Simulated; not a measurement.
Species: the einsteinium ion Es4+. Configuration: [Xe] 4f14 5d10 5f9 6p6 7p2 (not the ground configuration).

Method: Dirac Kohn-Sham, BLYP, spin-unpolarised, spherical densities, point nucleus; open shells fill j = l - 1/2 first; computed with a radial shooting solver on a logarithmic mesh with Libxc functionals.

Energy parts (eV):
part                       energy
total                  -925179.83
kinetic                1190809.32
electron-nucleus      -2436385.16
Hartree                 335349.57
exchange-correlation    -14953.56

Orbitals (lengths in bohr, moments of r in powers of bohr; r(max) is where P^2 peaks):
| orbital | occ. | eigenvalue (eV) | <r> | r(max) | small-component weight |
|---|---|---|---|---|---|
| 1s1/2 | 2 | -139046.6 | 0.01216 | 0.007033 | 1.52e-01 |
| 2s1/2 | 2 | -26768.75 | 0.05020 | 0.04315 | 3.64e-02 |
| 2p1/2 | 2 | -25858.95 | 0.04023 | 0.03011 | 3.65e-02 |
| 2p3/2 | 4 | -20299.92 | 0.05148 | 0.04002 | 2.98e-02 |
| 3s1/2 | 2 | -6956.709 | 0.1313 | 0.1224 | 1.26e-02 |
| 3p1/2 | 2 | -6545.998 | 0.1228 | 0.1128 | 1.26e-02 |
| 3p3/2 | 4 | -5240.354 | 0.1430 | 0.1323 | 1.06e-02 |
| 3d3/2 | 4 | -4615.096 | 0.1227 | 0.1011 | 1.05e-02 |
| 3d5/2 | 6 | -4362.776 | 0.1285 | 0.1062 | 1.00e-02 |
| 4s1/2 | 2 | -1891.057 | 0.2835 | 0.2716 | 4.71e-03 |
| 4p1/2 | 2 | -1702.666 | 0.2808 | 0.2670 | 4.60e-03 |
| 4p3/2 | 4 | -1349.794 | 0.3193 | 0.3039 | 3.84e-03 |
| 4d3/2 | 4 | -1058.039 | 0.3133 | 0.2906 | 3.63e-03 |
| 4d5/2 | 6 | -995.1706 | 0.3243 | 0.3008 | 3.45e-03 |
| 4f5/2 | 6 | -610.7098 | 0.3076 | 0.2515 | 3.11e-03 |
| 4f7/2 | 8 | -593.3606 | 0.3129 | 0.2559 | 3.04e-03 |
| 5s1/2 | 2 | -480.4929 | 0.5774 | 0.5535 | 1.63e-03 |
| 5p1/2 | 2 | -403.5063 | 0.5955 | 0.5656 | 1.52e-03 |
| 5p3/2 | 4 | -312.6034 | 0.6758 | 0.6392 | 1.24e-03 |
| 5d3/2 | 4 | -201.0978 | 0.7381 | 0.6773 | 1.03e-03 |
| 5d5/2 | 6 | -187.5185 | 0.7648 | 0.7003 | 9.66e-04 |
| 6s1/2 | 0 | -114.6563 | 1.226 | 1.143 | 4.34e-04 |
| 6p1/2 | 2 | -90.1752 | 1.334 | 1.225 | 3.65e-04 |
| 6p3/2 | 4 | -72.8962 | 1.533 | 1.404 | 2.81e-04 |
| 5f5/2 | 6 | -64.3773 | 1.006 | 0.8230 | 5.69e-04 |
| 5f7/2 | 3 | -62.2395 | 1.028 | 0.8382 | 5.47e-04 |
| 6d3/2 | 0 | -43.5145 | 1.937 | 1.714 | 1.75e-04 |
| 6d5/2 | 0 | -41.7279 | 2.008 | 1.780 | 1.63e-04 |
| 7p1/2 | 2 | -31.9108 | 2.915 | 2.747 | 9.07e-05 |
| 7p3/2 | 0 | -28.1260 | 3.253 | 3.096 | 7.61e-05 |
| 6f5/2 | 0 | -19.3759 | 3.384 | 3.015 | 6.25e-05 |
| 6f7/2 | 0 | -19.2055 | 3.422 | 3.056 | 6.19e-05 |

The highest occupied level is 7p1/2 at -31.911 eV. The configuration is held as typed, so some empty levels lie below it. Summed over all electrons, <r^2> = 58.17 bohr^2, which gives a Langevin (diamagnetic) susceptibility term of -46.1 x 10^-6 cm^3/mol. The density falls to 0.001 e/bohr^3 at r = 4.32 bohr.

Time and hardware: the run behind this took 0.31 s of wall time on one thread (processor not recorded).
